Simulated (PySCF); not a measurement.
Computed IR spectrum (relative IR intensity) of a molecule C3H6O2Si. Geometry optimised at PBE0-D3(BJ)/def2-SVP. One conformer was computed; it need not be the lowest. These are PySCF with PBE0-D3(BJ)/def2-SVP values and carry that method's errors. Frequencies are harmonic and unscaled.

Lines under 2 % of the strongest are left out, and lines within 2 cm⁻¹ are merged.

ν (cm⁻¹): 384 (w), 457 (w), 623 (w), 837 (w), 896 (s), 926 (w), 937 (m), 1006 (w), 1145 (w), 1241 (vs), 1359 (w), 1402 (w), 1718 (m), 1842 (m), 2251 (w), 2263 (m), 2267 (m), 3232 (vw) (against the strongest line: vs over 80 %, s over 45 %, m over 15 %, w over 4 %, vw less)

Q: Which structure fits?
(A) C#C[Si@@H](O)CO
(B) C=COC(=O)[SiH3]
(C) C=C1OC([SiH3])O1
(D) [SiH3]O[C@@H]1C=CO1

A: B, C=COC(=O)[SiH3]
